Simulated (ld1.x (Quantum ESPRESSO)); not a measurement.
berkelium: TM pseudisation with PBE, scalar-relativistic reference atom.

berkelium (Bk), norm-conserving Troullier–Martins (Kleinman–Bylander form), made with ld1.x (Quantum ESPRESSO) 7.5 (PBE, scalar-relativistic). Core [Rn], reference 5f8 6d1 7s2 7p0. Waves: 7p (bound, empty): rc 3.35 bohr; 6d (bound): rc 1.94 bohr; 5f (bound): rc 1.45 bohr; 7s (bound): rc 2.50 bohr. Local part: the s channel. Core correction: a·sin(br)/r model core inside 1.15 bohr.

Poles of the logarithmic derivatives, all-electron (AE) and pseudo (PS). s: poles at 0.7 (AE) and 0.6, 2.0 (PS) Ry. p: poles at -1.9, 1.9 (AE) and 1.4 (PS) Ry. d: poles at 0.3, 3.8 (AE) and 0.3, 4.3 (PS) Ry. f: poles at -0.5, 2.4 (AE) and -0.5, 3.4 (PS) Ry. Test radius 3.65 bohr.

* Cutoffs needed: 140 Ry and 160 Ry (the cutoffs (Ry, on a coarse ladder) from which the occupation-weighted sum of valence levels, in a spherical-Bessel basis at the reference potential, stays within 10 and 1 mRy of its value at 400 Ry)
* Ghost test: no extra level below or beside the all-electron valence levels (p, d, f, s tested) (spherical-Bessel basis up to 400 Ry, 20 bohr box)
* Largest excitation error: -812 meV (all-electron minus pseudo) for 5f9 6d1 7s1 7p0, out of 7 test configurations

Cost: the run behind this took 3.3 s (wall time) on one thread (processor not recorded).
